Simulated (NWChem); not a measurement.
```json
[
 {"": "A", "SMILES": "[NH2][Al]([Cl])[Cl]", "formula": "AlNH2Cl2", "geometry optimised at": "PBE0/def2-SVP"},
 {"": "B", "SMILES": "FC([SiH3])[SiH3]", "formula": "CH7FSi2", "geometry optimised at": "PBE0/def2-SVP"},
 {"": "C", "SMILES": "[CH]1[GeH2][N]=CN=1", "formula": "C2H4GeN2", "geometry optimised at": "PBE0/def2-SVP"},
 {"": "D", "SMILES": "[O]=[Ta]([OH])([OH])[OH]", "formula": "TaH3O4", "geometry optimised at": "PBE0/def2-SVP"}
]
```

**Question.** Rank by dipole moment, lowest first, as NWChem gives it at B97-2/def2-SVP; def2 core potentials past Kr. Flexible species stand in one conformer each, which need not be the lowest.

**Answer.** D (0.12 D), B (1.37 D), C (2.25 D), A (2.62 D)
